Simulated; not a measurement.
All-electron atom: Np XLI in [Kr] 4d10 4f7. Method: Dirac Kohn-Sham, LB94 model potential, spin-unpolarised, spherical densities, finite nucleus; open shells fill j = l - 1/2 first; Fermi nuclear charge, rms radius 5.7436 fm; computed with a radial shooting solver on a logarithmic mesh with Libxc functionals.

Radial electron density D(r) = 4 pi r^2 rho(r):

```
   r/bohr * D(r) (the largest magnitude, 180, reaches the edge; | marks zero)
 0.001417 |           *
 0.001802 |              *
  0.00229 |                   *
 0.002911 |                        *
 0.003701 |                              *
 0.004705 |                                    *
 0.006029 |                                        *
 0.007665 |                                           *
 0.009744 |                                           *
  0.01239 |                                         *
  0.01575 |                                      *
  0.02002 |                                      *
  0.02565 |                                           *
  0.03261 |                                                  *
  0.04146 |                                                      *
   0.0527 |                                                  *
    0.067 |                                            *
  0.08517 |                                             *
   0.1083 |                                                   *
   0.1387 |                                               *
   0.1764 |                                *
   0.2242 |                           *
    0.285 |                               *
   0.3624 |                        *
   0.4606 |          *
   0.5903 | *
   0.7504 *
    0.954 *
```

D(r) has 4 maxima, at r = 0.00864, 0.0415, 0.115, 0.287 bohr, and minima at 0.0179, 0.0737, 0.215 bohr, inside which lie 2.09, 10.98, 30.30 electrons.

Timing: the run behind this took 0.24 s on one thread (processor not recorded).
